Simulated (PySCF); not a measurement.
Compound: C₂H₈Si₂.
SMILES with atom numbers: `[SiH3:1]/[CH:2]=[CH:3]\[SiH3:4]` (hydrogens: H5, H6, H7 on Si1; H8 on C2; H9 on C3; H10, H11, H12 on Si4)

Cartesian coordinates in Å at the GFN2-xTB, normal-mode sample at 600 K level; atoms count from 1:
```
atom  x, y, z in Å
Si1    1.939   -0.461   -0.155
C2     0.753    1.054    0.022
C3    -0.626    0.960    0.149
Si4   -2.011   -0.454    0.041
H5     1.313   -1.771   -0.891
H6     3.314   -0.209   -0.536
H7     2.250   -1.051    1.282
H8     1.242    2.023    0.225
H9    -1.120    1.896    0.488
H10   -2.930   -0.116    1.052
H11   -2.304   -0.498   -1.385
H12   -1.291   -1.788    0.461
```

Theory: TDDFT CAM-B3LYP/def2-SVPD, vertical, gas phase, core orbitals frozen in the response (PySCF 2.14.0, density-fitted response routines). The geometry is no minimum: it is one classical normal-mode sample at 600 K about the GFN2-xTB minimum, 0.93 eV above it at that level.

Transition dipole moments from the ground state, in atomic units and in the frame of the coordinates above (overall signs are arbitrary), for the states with f of 0.002 or more among the lowest 5:

| state | E (eV) | μx | μy | μz |
| --- | --- | --- | --- | --- |
| S1 | 5.542 | -0.350 | -0.037 | 0.157 |
| S2 | 6.063 | 1.475 | -0.134 | 0.038 |
| S3 | 6.879 | -0.143 | 0.092 | -0.153 |
| S4 | 7.306 | 0.122 | -0.052 | 0.049 |
| S5 | 7.426 | -0.112 | 0.011 | -0.306 |

Problem. Work out the oscillator strengths.

Solution. f = (2/3) ΔE |μ|² with ΔE in hartree (27.2114 eV).

```
state  |μ|² (au)  |μ| (D)      f
   S1      0.149     0.98  0.020
   S2      2.195     3.77  0.326
   S3      0.053     0.58  0.009
   S4      0.020     0.36  0.004
   S5      0.106     0.83  0.019
```

Problem. Which bond between heavy atoms lies closest to the direction of the S2 transition dipole?

Solution. C2–C3, at 11° from it; next Si1–C2 at 47°.

Problem. What angle do the transition dipoles of S1 and S2 make?

Solution. |cos θ| = |μa·μb| / (|μa| |μb|) = 0.88, so θ ≈ 28° (taken between 0 and 90°, since the signs are arbitrary).

Problem. What peak molar absorption coefficient would the strongest computed level give as a lone Gaussian band 0.4 eV wide at half height?

Solution. ε(max) = 2.175×10⁸ f / FWHM, with the width in cm⁻¹. S2: 2.175×10⁸ × 0.3261 / 3226 ≈ 22000 L mol⁻¹ cm⁻¹.

On one thread of an Arm Neoverse V2, on a shared host, this took 13 s of wall time.
